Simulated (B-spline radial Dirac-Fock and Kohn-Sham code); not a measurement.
## Successive ionisation energies of darmstadtium: Dirac-Fock against NIST

Level of theory: Dirac-Fock energy differences between relaxed states, corrected for Breit and QED terms; a radial B-spline solver. Each value is the difference of the configuration-average energies of two neighbouring ions in their tabulated ground configurations. Electron correlation is not included. NIST's values refer to the lowest levels; many for high charge states are themselves semi-empirical or theoretical. Where a p, d or f shell is open in either ion the computed value averages over both j values and all terms, while the table refers to the lowest levels; that difference holds spin-orbit splitting (largest in heavy or highly charged ions), term energies where several electrons share open shells, and correlation, and it can reach 10 % or more.

```tsv
ion	configuration	computed (eV)	NIST (eV)	kind	NIST − computed (eV)
Ds⁸⁺	[Rn] 5f14 6d2	109.9	112.9 ± 2.2	theoretical	+3.05
Ds⁹⁺	[Rn] 5f14 6d1	125.3	128 ± 2.2	theoretical	+2.68
Ds³²⁺	[Xe] 4f14 5d10	1100.0	1087 ± 4	theoretical	-13.01
Ds³³⁺	[Xe] 4f14 5d9	1140.4	1125 ± 5	theoretical	-15.41
Ds³⁴⁺	[Xe] 4f14 5d8	1181.2	1165 ± 5	theoretical	-16.20
Ds³⁵⁺	[Xe] 4f14 5d7	1222.4	1208 ± 5	theoretical	-14.36
Ds³⁶⁺	[Xe] 4f14 5d6	1263.9	1250 ± 5	theoretical	-13.90
Ds³⁷⁺	[Xe] 4f14 5d5	1305.8	1290 ± 4	theoretical	-15.82
Ds³⁸⁺	[Xe] 4f14 5d4	1348.1	1369 ± 4	theoretical	+20.89
```
